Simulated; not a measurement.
The numbers below are computed, except where a source is named.
Coulomb parameter of the 6d shell of the rutherfordium ion Rf2+ in the model configuration [Rn] 5f14 6d0.5 7s1.5, as a second difference U = [E(n + 0.25) + E(n - 0.25) - 2 E(n)] / (0.25)^2 with all orbitals relaxed. "Bare": the charge of the atom changes with n. "Screened": the 7s shell takes up the change at fixed total charge, which measures U(6d,6d) + U(7s,7s) - 2 U(6d,7s). Code: a radial shooting solver on a logarithmic mesh with Libxc functionals. Model: scalar-relativistic Kohn-Sham, PBE, spin-unpolarised, spherical densities, finite nucleus; Fermi nuclear charge, rms radius 5.95 fm (estimated from 0.836 A^(1/3) + 0.57 fm).

[
 {"case": "start", "configuration": "[Rn] 5f14 6d0.5 7s1.5", "E - E(n) (eV)": "0.000"},
 {"case": "bare +0.25", "configuration": "[Rn] 5f14 6d0.75 7s1.5", "E - E(n) (eV)": "-4.127"},
 {"case": "bare -0.25", "configuration": "[Rn] 5f14 6d0.25 7s1.5", "E - E(n) (eV)": "4.709"},
 {"case": "screened +0.25", "configuration": "[Rn] 5f14 6d0.75 7s1.25", "E - E(n) (eV)": "0.564"},
 {"case": "screened -0.25", "configuration": "[Rn] 5f14 6d0.25 7s1.75", "E - E(n) (eV)": "-0.544"}
]

U(bare) = 9.320 eV, U(screened by 7s) = 0.312 eV, against the Slater integral F0(6d,6d) = 10.910 eV with frozen orbitals.

Cost: 5 timed runs behind this needed 0.21 s of wall time each, on one thread (processor not recorded).
